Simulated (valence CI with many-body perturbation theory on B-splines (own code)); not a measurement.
The numbers below are computed, except where a source is named.
Bh83+: magnetic and hyperfine properties of the levels

Method: relativistic CI+MBPT: six valence electrons over a frozen Dirac-Fock core [Ar], radial functions for each j: 7 s, 7 p, 8 d, 6 f, 4 g, 1 h, with the one-electron correlation potential Σ1, the two-electron term Σ2, the three-electron term Σ3, Breit, model QED; selected CI, second order for the rest, scaled by the run's own slope (own B-spline code, finite nucleus).

No measured spectrum was set against this ion. As an estimate, large intervals hold to a few tenths of a per cent, small ones and those within an open d or f shell to about a per cent. Among the levels kept, up to 360 cm⁻¹ of a level comes from second order outside the variational space, and about a tenth of that is noise between levels of different J, which matters for small intervals. The list stops below the first excitations out of the core. Only levels of the ground parity were solved; by the run's estimate the other parity begins above the list, which can be wrong where configurations are misplaced.

A/g_I is the dipole constant over the nuclear g factor μ/I (μ in nuclear magnetons, uniformly magnetised nucleus), B/Q the quadrupole constant per barn. Both hold the static response of the core; the bare values leave it out. Large factors of s and p1/2 electrons are usually good to 5 to 10 %; those of open d and f shells near neutrality can be off by tens of per cent, and small factors of p3/2, d and f electrons come from cancelling terms and can be off by a factor of two or in sign, in half-filled shells by more. B is blank for J = 1/2, where it vanishes, and for nearly pure S terms. Energies count from the lowest level. Levels with J = 0 are left out.

Levels are named by their leading jj configuration (3d3/2^4 stands for four electrons in 3d with j = 3/2), which in mixed levels can hold well under half, so a name can repeat and another be missing. Letters in brackets count levels of one name in rising energy.

```json
{"Level": "(3d3/2^4 3d5/2^2) J=4", "E (Ry)": "0.000", "g": "1.186", "A/g_I (MHz)": "139000", "A/g_I bare": "143000", "B/Q (MHz/b)": "249000", "B/Q bare": "248000"}
{"Level": "(3d3/2^4 3d5/2^2) J=2", "E (Ry)": "1.086", "g": "1.196", "A/g_I (MHz)": "138000", "A/g_I bare": "142000", "B/Q (MHz/b)": "-170000", "B/Q bare": "-169000"}
{"Level": "(3d3/2^3 3d5/2^3) J=4", "E (Ry)": "28.515", "g": "1.170", "A/g_I (MHz)": "144000", "A/g_I bare": "147000", "B/Q (MHz/b)": "252000", "B/Q bare": "252000"}
{"Level": "(3d3/2^3 3d5/2^3) J=3 [a]", "E (Ry)": "28.606", "g": "1.274", "A/g_I (MHz)": "85300", "A/g_I bare": "90200", "B/Q (MHz/b)": "-18400", "B/Q bare": "-19300"}
{"Level": "(3d3/2^3 3d5/2^3) J=6", "E (Ry)": "29.141", "g": "1.076", "A/g_I (MHz)": "206000", "A/g_I bare": "209000", "B/Q (MHz/b)": "-306000", "B/Q bare": "-306000"}
{"Level": "(3d3/2^3 3d5/2^3) J=1", "E (Ry)": "29.275", "g": "1.169", "A/g_I (MHz)": "160000", "A/g_I bare": "165000", "B/Q (MHz/b)": "-83300", "B/Q bare": "-82000"}
{"Level": "(3d3/2^3 3d5/2^3) J=5", "E (Ry)": "29.279", "g": "1.112", "A/g_I (MHz)": "181000", "A/g_I bare": "184000", "B/Q (MHz/b)": "153000", "B/Q bare": "154000"}
{"Level": "(3d3/2^3 3d5/2^3) J=2", "E (Ry)": "30.365", "g": "0.999", "A/g_I (MHz)": "249000", "A/g_I bare": "251000", "B/Q (MHz/b)": "-176000", "B/Q bare": "-174000"}
{"Level": "(3d3/2^3 3d5/2^3) J=3 [b]", "E (Ry)": "30.500", "g": "1.056", "A/g_I (MHz)": "217000", "A/g_I bare": "220000", "B/Q (MHz/b)": "-27000", "B/Q bare": "-28500"}
```

The calculation behind this needed 2.9 min on one thread of Intel Xeon at 2.3 GHz. The host was shared with other jobs, which can slow a run.
